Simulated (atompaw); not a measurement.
## Building the PAW (atompaw) potential for Pm (Z = 61) (PBE, scalar-relativistic).

* Element: Pm
* Generator: atompaw 4.2.0.5
* Type: PAW
* Functional: PBE
* Relativity: scalar-relativistic
* Frozen core: [Kr] 4d10
* Valence charge: 15
* Reference configuration: 4f4 5s2 5p6 5d0 6s0 6p0 (charge +3)
* Partial waves: 5s (bound): rc 2.56 bohr; 6s (bound, empty): rc 3.26 bohr; 5p (bound): rc 2.46 bohr; 6p (bound, empty): rc 2.78 bohr; 5d (bound, empty): rc 3.26 bohr; 5d channel at -0.35 Ry: rc 3.26 bohr; 4f (bound): rc 1.48 bohr; 4f channel at -2 Ry: rc 1.48 bohr
* Local potential: bessel scheme, radius 2.66 bohr
* Core correction: smooth core density matched at 2.24 bohr
* Augmentation charge: sinc compensation charge, radius 3.22 bohr; PAW radius 3.26 bohr; waves and projectors: custom polynom2 7 10 vanderbiltortho

All-electron outer shells of the reference configuration (PBE, scalar-relativistic, ld1.x):

```json
{"shell": "4p", "level (eV)": "-267.83", "outermost node (bohr)": "0.31", "outermost maximum (bohr)": "0.58"}
{"shell": "4d", "level (eV)": "-153.60", "outermost node (bohr)": "0.29", "outermost maximum (bohr)": "0.60"}
{"shell": "5s", "level (eV)": "-69.27", "outermost node (bohr)": "0.70", "outermost maximum (bohr)": "1.27"}
{"shell": "5p", "level (eV)": "-49.04", "outermost node (bohr)": "0.75", "outermost maximum (bohr)": "1.44"}
{"shell": "4f", "level (eV)": "-31.65", "outermost node (bohr)": "–", "outermost maximum (bohr)": "0.62"}
{"shell": "5d", "level (eV)": "-24.30", "outermost node (bohr)": "0.85", "outermost maximum (bohr)": "1.89"}
{"shell": "6s", "level (eV)": "-21.64", "outermost node (bohr)": "1.65", "outermost maximum (bohr)": "3.01"}
{"shell": "6p", "level (eV)": "-16.66", "outermost node (bohr)": "1.91", "outermost maximum (bohr)": "3.50"}
```

Problem. Does the generator finish with these settings?

Solution. Yes, a potential is produced.

Problem. Estimate the cutoffs (Ry, on a coarse ladder) from which the occupation-weighted sum of valence levels, in a spherical-Bessel basis at the reference potential, stays within 10 and 1 mRy of its value at 400 Ry.

Solution. over 300 Ry and over 300 Ry.

Problem. What does a ghost test show?

Solution. Ghost state, extra bound levels that the all-electron valence spectrum of the same l lacks: s at -13.7 eV. A true bound ghost makes a file unfit for plane-wave use.

Problem. Is the overlap operator S = 1 + Σ q|β⟩⟨β| positive definite (Bessel basis up to 400 Ry)?

Solution. Yes: its lowest eigenvalue is 0.50 (s channel).

Problem. Which valence shell sets the plane-wave cutoff?

Solution. 4f: its level needs over 300 Ry to come within 1 mRy, against 40 Ry for 5p.

Time and hardware: the atompaw run behind this took 17 s of wall time on one thread (processor not recorded).
